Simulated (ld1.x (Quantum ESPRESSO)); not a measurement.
Pseudopotential generation for lead: RRKJ, LDA (PZ), fully relativistic.

Input for ld1.x (Quantum ESPRESSO) 7.5:

```
&input
   title='Pb', zed=82., rel=2, dft='PZ', iswitch=3,
   config='[Xe] 4f14 5d10 6s1 6p3', rel_dist='average',
   nld=5, rlderiv=2.25, eminld=-13.0, emaxld=5.0, deld=0.04
 /
 &inputp
   pseudotype=2, tm=.false., lloc=1,
   nlcc=.false.,
   file_pseudopw='Pb.UPF', file_wfcaegen='ae.wfc', file_wfcncgen='nc.wfc', file_beta='beta', file_chi='chi'
 /
3
5S  1  0   2.00   0.00  1.05  1.05  0.0
5D  3  2  10.00   0.00  2.05  2.05  0.0
5P  2  1   6.00   0.00  1.35  1.35  0.0
 &test
   configts(1)='5s2 5p6 5d10 6s1 6p3'
 /
```

Command:

```bash
ld1.x < Pb.in > Pb.out
```

The program printed (shortened: banner, matrices, multipoles, cross overlaps and the repeated all-electron block are left out):

```
[... start of the log left out ...]
     s(4D/4D) =  1.000000  <r> =   0.4248  <r2> =    0.2085  r(max) =   0.3842
     s(4D/4D) =  1.000000  <r> =   0.4359  <r2> =    0.2194  r(max) =   0.3939
     s(4F/4F) =  1.000000  <r> =   0.4509  <r2> =    0.2435  r(max) =   0.3476
     s(4F/4F) =  1.000000  <r> =   0.4572  <r2> =    0.2504  r(max) =   0.3520
     s(5D/5D) =  1.000000  <r> =   1.2731  <r2> =    1.8853  r(max) =   1.0574
     s(5D/5D) =  1.000000  <r> =   1.3216  <r2> =    2.0361  r(max) =   1.0841
     s(6S/6S) =  1.000000  <r> =   2.2721  <r2> =    5.8553  r(max) =   1.9509
     s(6P/6P) =  1.000000  <r> =   2.8954  <r2> =    9.7017  r(max) =   2.3532
     s(6P/6P) =  1.000000  <r> =   3.3474  <r2> =   13.0044  r(max) =   2.6665

     ------------------------ End of All-electron run ------------------------

     --------------------- Generating NC pseudopotential ---------------------

      Generating local pot.: lloc=1, j= 0.50, matching radius rcloc =   1.3500

      Generating local pot.: lloc=1, j= 1.50, matching radius rcloc =   1.3500

     Fully relativistic calculation: |psi|^2

     Wfc 5S LC norm =  0.99929170 SC norm =  0.00070829 missing  0.00000001

     Wfc 5D LC norm =  0.99967132 SC norm =  0.00032858 missing  0.00000010

     Wfc 5D LC norm =  0.99969361 SC norm =  0.00030463 missing  0.00000176

      Wfc   5S  rcut= 1.044  Estimated cut-off energy=      119.63 Ry
     l=   0 Node at 0.33901218
      This function has    1 nodes for 0 < r <    1.044

 %%%%%%%%%%%%%%%%%%%%%%%%%%%%%%%%%%%%%%%%%%%%%%%%%%%%%%%%%%%%%%%%%%%%%%%%%%%%%%
     Error in routine compute_phi (1):
     phi has nodes before r_c
 %%%%%%%%%%%%%%%%%%%%%%%%%%%%%%%%%%%%%%%%%%%%%%%%%%%%%%%%%%%%%%%%%%%%%%%%%%%%%%

     stopping ...
```

The run stopped because the RRKJ expansion in Bessel functions gave a pseudo-wave with a node inside its radius.

The run took about 0.18 s on one core of a shared server CPU.
